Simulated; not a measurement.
Results of a calculation; reference values are marked as such.
Sum of <r^2> over all electrons (bohr^2) across the periodic table, ions of charge +4 in their NIST ground configurations, period by period with the f blocks last; some elements are not shown. Code: a radial shooting solver on a logarithmic mesh with Libxc functionals. Model: Dirac Kohn-Sham, PBE, spin-unpolarised, spherical densities, finite nucleus; open shells are shared between the two j in proportion to 2j + 1; Fermi nuclear charge, rms radius of each element as measured or else 0.836 A^(1/3) + 0.57 fm.

C 0.194  N 1.44  O 2.14  F 2.47  Ne 2.68
Mg 2.87  Al 2.91  Si 2.92  P 5.31  S 6.91  Cl 8.29  Ar 9.19
K 9.76  Ca 10.1  Sc 10.3  Ti 10.4  V 10.7  Cr 10.9  Mn 11.0  Fe 11.1  Co 11.0  Ni 11.0  Cu 10.9  Zn 10.9  Ga 10.8  Ge 10.7  As 12.6  Se 14.0  Br 15.8  Kr 17.1
Rb 18.1  Sr 18.8  Zr 19.7  Nb 20.9  Mo 21.7  Tc 22.3  Ru 22.6  Rh 22.9  Pd 23.0  Ag 23.0  Cd 22.9  In 22.8  Sn 22.7  Sb 24.8  Te 26.6  I 29.0  Xe 30.8
Cs 32.2  Ba 33.3  Lu 29.1  Hf 28.8  Ta 30.1  W 31.2  Re 32.1  Os 32.7  Ir 33.2  Pt 33.5  Au 33.8  Hg 33.9  Tl 34.0  Pb 34.0  Bi 35.9  Po 37.4  At 40.1  Rn 42.2
Fr 44.0  Ra 45.4  Lr 43.2  Rf 42.8  Db 44.5  Sg 45.9  Bh 47.1  Hs 48.0
La 34.1  Ce 34.7  Pr 34.3  Nd 33.8  Pm 33.4  Sm 32.9  Eu 32.5  Gd 32.0  Tb 31.6  Dy 31.1  Ho 30.7  Er 30.3  Tm 29.9  Yb 29.5
Ac 46.5  Th 47.4  Pa 47.5  U 47.4  Np 47.2  Pu 46.9  Am 46.6  Cm 46.2  Bk 45.8  Cf 45.4  Es 45.0  Fm 44.5  Md 44.1  No 43.7

Timing: 101 timed runs behind this took 0.02 to 2.2 s of wall time each (median 0.1 s), on one thread (processor not recorded).
